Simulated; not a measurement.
Results of a calculation; reference values are marked as such.
All-electron atom: Ca3+ in [Ne] 3s2 3p5 (the NIST ground configuration).

Code: a radial shooting solver on a logarithmic mesh with Libxc functionals. Model: non-relativistic Kohn-Sham, PBE, spin-unpolarised, spherical densities, point nucleus.

Energy parts (Ry):
part                       energy
total                 -1349.60331
kinetic                1348.36801
electron-nucleus      -3153.23695
Hartree                 524.97321
exchange-correlation    -69.70758

Orbitals (lengths in bohr, moments of r in powers of bohr; <r^-3> diverges for s and p1/2; r(90%) holds 90 % of the orbital's charge):
orbital,occ.,eigenvalue (Ry),r(90%),<r^2>,<r^-3>
1s,2,-291.3892,0.138,0.008038,-
2s,2,-32.79883,0.570,0.1589,-
2p,6,-27.20675,0.541,0.1332,183.5
3s,2,-5.79444,1.68,1.463,-
3p,5,-4.38394,1.84,1.700,21.24

The highest occupied level is 3p at -59.647 eV. Virial ratio -V/T = 2.00092. For comparison, the ionisation energy in NIST's Atomic Spectra Database is 67.273 eV (semi-empirical). In exact Kohn-Sham theory the highest level is minus the ionisation energy, but local and semilocal functionals leave it too shallow, through self-interaction and a potential that decays too fast; potentials with the right tail come closer. The density falls to 0.001 e/bohr^3 at r = 2.81 bohr.

Beside tabulated values, note that spin-unpolarised runs miss the spin-polarisation part of the exchange energy of open shells.

Time and hardware: the run behind this took 0.06 s on one thread (processor not recorded).
